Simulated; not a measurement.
Species: B. Configuration: 1s1 2s2 2p1 3s1 (not the ground configuration). Calculated with a radial shooting solver on a logarithmic mesh with Libxc functionals: Dirac Kohn-Sham, BP86, spin-unpolarised, spherical densities, finite nucleus; open shells fill j = l - 1/2 first; Fermi nuclear charge, rms radius 2.406 fm.

Normalised radial functions P(r) = r R(r) (large component), r in bohr:

r,1s1/2,2p1/2,2p3/2
0.01448,0.2972,0.0013,0.0013
0.01633,0.3320,0.0017,0.0016
0.01856,0.3731,0.0021,0.0021
0.02093,0.4157,0.0027,0.0027
0.02379,0.4656,0.0035,0.0034
0.02682,0.5170,0.0044,0.0043
0.03024,0.5729,0.0055,0.0054
0.03437,0.6377,0.0070,0.0070
0.03875,0.7033,0.0088,0.0087
0.04369,0.7734,0.0110,0.0110
0.04965,0.8530,0.0140,0.0140
0.05598,0.9315,0.0176,0.0175
0.06312,1.0132,0.0219,0.0218
0.07174,1.1027,0.0277,0.0276
0.08089,1.1875,0.0344,0.0343
0.09193,1.2769,0.0433,0.0431
0.1037,1.3575,0.0535,0.0533
0.1169,1.4326,0.0658,0.0656
0.1328,1.5035,0.0818,0.0816
0.1498,1.5579,0.0998,0.0996
0.1689,1.5973,0.1212,0.1209
0.1919,1.6190,0.1482,0.1479
0.2164,1.6171,0.1779,0.1776
0.244,1.5909,0.2122,0.2118
0.2773,1.5346,0.2539,0.2535
0.3126,1.4545,0.2980,0.2976
0.3553,1.3416,0.3499,0.3495
0.4006,1.2130,0.4028,0.4024
0.4517,1.0674,0.4587,0.4583
0.5134,0.9007,0.5204,0.5200
0.5789,0.7420,0.5784,0.5780
0.6527,0.5890,0.6346,0.6342
0.7418,0.4399,0.6896,0.6893
0.8364,0.3189,0.7330,0.7327
0.9506,0.2134,0.7661,0.7659
1.072,0.1377,0.7814,0.7812
1.208,0.0830,0.7786,0.7785
1.373,0.0446,0.7543,0.7543
1.549,0.0228,0.7115,0.7116
1.746,0.0106,0.6513,0.6514
1.984,0.0041,0.5716,0.5717
2.237,0.0015,0.4873,0.4875
2.523,0.0005,0.3995,0.3997
2.867,0.0001,0.3086,0.3089
3.233,0.0000,0.2316,0.2318
3.674,0.0000,0.1621,0.1623
4.143,0.0000,0.1102,0.1104
4.671,0.0000,0.0708,0.0709
5.309,0.0000,0.0411,0.0412
5.985,0.0000,0.0228,0.0229
6.749,0.0000,0.0116,0.0117
7.67,0.0000,0.0051,0.0051
8.648,0.0000,0.0021,0.0021
9.751,0.0000,0.0008,0.0008
11.08,0.0000,0.0002,0.0002
12.49,0.0000,0.0001,0.0001
14.2,0.0000,0.0000,0.0000
16.01,0.0000,0.0000,0.0000
18.05,0.0000,0.0000,0.0000
20.52,0.0000,0.0000,0.0000
23.13,0.0000,0.0000,0.0000

1s1/2: eigenvalue -229.52 eV, 0 radial nodes, <r> = 0.309 bohr, 90 % of the charge inside 0.552 bohr. 2p1/2: eigenvalue -12.618 eV, 0 radial nodes, <r> = 1.52 bohr, 90 % of the charge inside 2.54 bohr. 2p3/2 (empty): eigenvalue -12.608 eV, 0 radial nodes, <r> = 1.52 bohr, 90 % of the charge inside 2.54 bohr.

Cost: the calculation behind this needed 0.06 s (wall time) on one thread (processor not recorded).
